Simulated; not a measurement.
Charge is removed step by step from the 5f7/2 level of neutral roentgenium, starting from [Rn] 5f(5/2: 6, 7/2: 8) 6d10 7s1. Calculated with a radial shooting solver on a logarithmic mesh with Libxc functionals: Dirac Kohn-Sham, PBE, spin-unpolarised, spherical densities, point nucleus.

| removed (e) | E - E(0) (eV) | eigenvalue (eV) | E minus straight line (eV) |
|---|---|---|---|
| 0 | 0.000 | -59.554 | 0.000 |
| 0.1 | 6.034 | -61.127 | -0.745 |
| 0.2 | 12.226 | -62.728 | -1.331 |
| 0.3 | 18.580 | -64.355 | -1.755 |
| 0.4 | 25.098 | -66.009 | -2.016 |
| 0.5 | 31.783 | -67.686 | -2.110 |
| 0.6 | 38.636 | -69.387 | -2.035 |
| 0.7 | 45.661 | -71.111 | -1.788 |
| 0.8 | 52.859 | -72.857 | -1.368 |
| 0.9 | 60.233 | -74.623 | -0.773 |
| 1 | 67.785 | -76.411 | 0.000 |

Removing the whole electron costs 67.785 eV by Delta-SCF, against 59.554 eV from minus the eigenvalue at the starting occupation. Slater's transition state (half an electron removed) gives 67.686 eV. Integrating minus the eigenvalue over the occupation (Janak's theorem) gives 67.785 eV. The mean slope of the eigenvalue, de/dn, is 16.9 eV per electron.

Timing: 11 timed runs behind this took 0.21 to 0.23 s of wall time each (median 0.22 s), on one thread (processor not recorded).
